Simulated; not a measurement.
Values are calculated unless marked as measured or tabulated.
Species: Db. Configuration: [Rn] 5f14 6d4 7s1 (not the ground configuration).

Code: a radial shooting solver on a logarithmic mesh with Libxc functionals. Model: Dirac Kohn-Sham, PBE, spin-unpolarised, spherical densities, finite nucleus; open shells fill j = l - 1/2 first; Fermi nuclear charge, rms radius 5.96 fm (estimated from 0.836 A^(1/3) + 0.57 fm).

Energy parts (hartree):
total: -39719.1490
kinetic: 53122.2521
electron-nucleus: -106708.9259
Hartree: 14484.7930
exchange-correlation: -617.2682

Orbitals (lengths in bohr, moments of r in powers of bohr; r(max) is where P^2 peaks):
orbital,occ.,eigenvalue (hartree),r(max),<1/r>
1s1/2,2,-5919.329,0.006218,159.1
2s1/2,2,-1166.187,0.03911,41.68
2p1/2,2,-1132.359,0.02654,41.91
2p3/2,4,-854.1129,0.03734,26.61
3s1/2,2,-306.3197,0.1116,14.85
3p1/2,2,-290.2030,0.1021,14.82
3p3/2,4,-223.9311,0.1232,10.75
3d3/2,4,-198.6625,0.09369,10.65
3d5/2,6,-186.4650,0.09903,9.961
4s1/2,2,-83.90790,0.2470,6.357
4p1/2,2,-76.22722,0.2417,6.262
4p3/2,4,-57.84840,0.2809,4.873
4d3/2,4,-45.80814,0.2671,4.703
4d5/2,6,-42.65114,0.2777,4.459
4f5/2,6,-26.79512,0.2295,4.233
4f7/2,8,-25.89359,0.2340,4.142
5s1/2,2,-20.03254,0.4977,2.910
5p1/2,2,-16.74560,0.5051,2.802
5p3/2,4,-11.77960,0.5815,2.263
5d3/2,4,-6.98094,0.6089,2.048
5d5/2,6,-6.25717,0.6319,1.948
6s1/2,2,-2.98182,1.025,1.227
6p1/2,2,-1.94020,1.097,1.103
6p3/2,4,-1.11681,1.313,0.8641
5f5/2,6,-0.84390,0.7158,1.483
5f7/2,8,-0.72170,0.7309,1.439
7s1/2,1,-0.21194,2.695,0.3915
6d3/2,4,-0.09699,1.799,0.5173
6d5/2,0,-0.06103,1.957,0.4579

The highest occupied level is 6d3/2 at -2.639 eV. Summed over all electrons, <r^2> = 86.09 bohr^2, which gives a Langevin (diamagnetic) susceptibility term of -68.2 x 10^-6 cm^3/mol. The electron density at the nucleus is 1.878e+07 e/bohr^3.

The run behind this took 0.21 s of wall time on one thread (processor not recorded).
